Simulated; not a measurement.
Program: an electronic-structure code. Geometries: PBE0-D4/def2-TZVP. ΔE: electronic, gas phase. CCSD(T)/CBS adds triple-zeta CCSD(T) − MP2 to the extrapolated MP2 energy (def2 sets, frozen cores). This one scheme is used for every species. Functionals use def2-TZVPP. One conformer a species, not always the lowest.

Reaction (substitution at a C–C bond): `NCCCF` + `NBO` → `NBOCCF` + CH₃NH₂

(1) Is it downhill or uphill in electronic energy at CCSD(T)/CBS, and by how much? (Best estimate.)

(2) What do these levels give: PBE0-D4, r2SCAN, PBE0, MP2/def2-TZVPP, MP2/def2-QZVPP, MP2/CBS(def2)? (Best estimate.)

Largest T1 diagnostic among the species: 0.012.

Results:

(1) Computed: Uphill: ΔE = +51.4 kJ/mol.

(2) Computed: PBE0-D4 47.6, r2SCAN 45.9, PBE0 47.7, MP2/def2-TZVPP 54.2, MP2/def2-QZVPP 55.7, MP2/CBS(def2) 56.8 kJ/mol.

In def2-TZVPP, CCSD(T) changes the Hartree–Fock value by +9.2 kJ/mol (the triples alone add +0.3 kJ/mol) and MP2 changes it by +14.6 kJ/mol.

Wall times of runs on species here: PBE0-D4/def2-TZVP vibrational analysis (3 runs), 25 to 90 s each. They ran on 2 to 4 threads of Intel Xeon Platinum 8581C (where recorded). Some shared hosts; development build.
